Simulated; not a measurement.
Consider the cleavage of the Si–Si bond: `O[SiH](F)[SiH2][SiH3]` + `NC(N)(F)F` → `NC(F)(F)N[SiH3]` + `O[SiH](F)[SiH3]`.

Computed with an electronic-structure code on PBE0-D4/def2-TZVP structures; ΔE is electronic, products minus reactants. CCSD(T)/CBS is the MP2 limit (def2-TZVPP, def2-QZVPP) plus CCSD(T) − MP2 in def2-TZVPP, frozen cores. DFT in def2-TZVPP. B3LYP here is the variant with VWN-RPA as its local correlation; programs differ in this. Each species was taken in one conformer, which may not be the lowest.

```tsv
level	ΔE (kJ/mol)	difference from CCSD(T)/CBS
r2SCAN-D4	-28.4	8.5
PBE0-D4	-22.0	14.9
B3LYP-D4	-36.1	0.8
B2PLYP	-38.9	-2.0
PBE	-15.5	21.4
r2SCAN	-28.2	8.7
PBE0	-21.4	15.5
B3LYP	-34.6	2.3
HF/def2-TZVPP	-51.1	-14.2
SCS-MP2/def2-TZVPP	-47.0	-10.1
CCSD(T)/def2-TZVPP	-37.0	-0.1
HF/def2-QZVPP	-52.3	-15.4
SCS-MP2/def2-QZVPP	-47.2	-10.3
HF/CBS(def2)	-52.5	-15.6
MP2/CBS(def2)	-44.0	-7.1
CCSD/CBS(def2)	-39.1	-2.2
CCSD(T)/CBS	-36.9	0
```

Largest T1 diagnostic among the species: 0.013.

From PBE to PBE0 (25 % exact exchange), in def2-TZVPP and without D4, ΔE moves by −5.9 kJ/mol. In def2-TZVPP, CCSD(T) changes the Hartree–Fock value by +14.1 kJ/mol (the triples alone add +2.2 kJ/mol) and MP2 changes it by +6.9 kJ/mol.

CCSD(T)/CBS has its own doubt, a few kJ/mol and more with outer-core shells, so smaller differences from it don't rank the levels.

Wall-clock times of runs on species here (9 to 12 atoms): PBE0-D4/def2-TZVPP single point (4 runs), 1.2 to 9.6 s each; PBE0-D4/def2-TZVP vibrational analysis (3 runs), 53 s to 5 min each. They ran on 2 to 4 threads of various AMD EPYC and Intel Xeon processors (where recorded). Some hosts were shared, so the times are rough. The program was a development build.
